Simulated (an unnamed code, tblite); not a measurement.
Removing an electron: nido-2,3-C2B4H8 (C₂H₈B₄). Charge 0, multiplicity 1. Geometry: r2SCAN-D4/def2-SVP. The unnamed code, gas phase; energy differences of separate SCF runs; the oxidised species was run as a doublet alone.

```
atom    x (Å)    y (Å)    z (Å)
  C1  -0.0270  -1.1147  -0.8929
  B2  -0.3727  -1.2211   0.5908
  B3  -0.0965   1.3422  -0.4100
  B4  -0.4346   0.4867   1.1268
  B5   0.8896  -0.0437   0.1336
  C6   0.1154   0.2065  -1.4087
  H7   0.4025  -1.9523  -1.4529
  H8  -0.3176  -2.1801   1.3077
  H9   0.1868   2.5016  -0.5202
 H10  -0.4664   0.9249   2.2403
 H11   2.0649  -0.0842   0.3540
 H12   0.6509   0.3530  -2.3529
 H13  -1.3887  -0.4545   0.9721
 H14  -1.2066   1.2356   0.3123
```

The xTB rows come from tblite.

**Question.** Estimate orbital energies and vertical ionisation energies at: GFN1-xTB; GFN2-xTB; PBE-D4/def2-TZVP; PBE0-D4/def2-TZVP; ωB97M-V/def2-TZVP.

**Answer.** 
```
            level  −HOMO (eV)  vertical IE (eV)  −LUMO (eV)  HOMO–LUMO gap (eV)
         GFN1-xTB       11.04             14.05        6.07                4.97
         GFN2-xTB        9.50             12.64        4.63                4.87
 PBE-D4/def2-TZVP        6.63              9.56        1.41                5.21
PBE0-D4/def2-TZVP        7.64              9.62        0.45                7.19
ωB97M-V/def2-TZVP        9.74              9.65       -1.54               11.28
```

Relaxing the oxidised species (r2SCAN-D4/def2-SVP) changes its energy by -0.27 eV at PBE-D4/def2-TZVP, so the adiabatic ionisation energy to this nearest minimum is 9.29 eV. At PBE0-D4/def2-TZVP it is 9.36 eV.    Raw xTB energy differences between charge states are shifted by several eV; the methods need an empirical correction for them.

Wall-clock times with 14 atoms in the input: PBE-D4/def2-TZVP single point in the unnamed code (3 runs), 2.3 to 4.8 s each on 4 threads; PBE0-D4/def2-TZVP single point in the unnamed code (2 runs), 2.9 to 6.5 s each on 4 threads; wB97M-V/def2-TZVP single point in the unnamed code (2 runs), 12 to 17 s each on 4 threads. They ran on Arm Neoverse V1. Each time covers all that its run computed. The hosts were shared with other jobs. The unnamed code was a development build.
